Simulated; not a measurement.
Reactions of `BC(C)[SeH]`.

Calculated with an electronic-structure code (gas phase, PBE0-D4/def2-TZVP geometries, no zero-point term in ΔE). CCSD(T)/CBS adds triple-zeta CCSD(T) − MP2 to the extrapolated MP2 energy (def2 sets, frozen cores). This one scheme is used for every species. Double bonds are as drawn, so ΔE can hold a change between cis and trans. DFT in def2-TZVPP. For Br, Se outer-core shells are correlated without core-valence functions, which leaves a few kJ/mol of doubt a bond. Scalar relativity is left out up to krypton. One conformer a species, not always the lowest. Close contacts that the SMILES don't draw, and that count in the energies: Br···B 2.28 Å in `BC(C)Br`.

```csv
reaction,B2PLYP (kcal/mol),CCSD/CBS(def2) (kcal/mol)
`BC(C)[SeH]` + `C=C(C)CO` → `C=C([SeH])CO` + `BC(C)C`,3.8,3.9
`BC(C)[SeH]` + `C/C(F)=C\O` → `B/C=C(/C)F` + `CC(O)[SeH]`,-11.0,-10.0
`BC(C)[SeH]` + H₂O → `CC(O)[SeH]` + BH₃,20.5,22.1
`BC(C)[SeH]` + `C=C(C)Cl` → `C=C(Cl)[SeH]` + `BC(C)C`,6.6,7.2
`BC(C)[SeH]` + `[SiH3]CCBr` → `[SiH3]CC[SeH]` + `BC(C)Br`,-5.7,-5.0
```

(1) Give the CCSD(T)/CBS values in the same order. (Best estimate.)

Largest T1 diagnostic: 0.012, for `B/C=C(/C)F`.

Answers

(1) The program gave: 3.8, -10.2, 22.3, 6.8, -6.1 kcal/mol.

Wall times of runs on species here (3 to 13 atoms): PBE0-D4/def2-TZVPP single point (14 runs), 0.2 to 6 s each; PBE0-D4/def2-TZVP vibrational analysis (8 runs), 0.8 s to 5.3 min each. They ran on 2 to 4 threads of various Arm Neoverse processors (where recorded). Some hosts were shared, so the times are rough. The program was a development build.
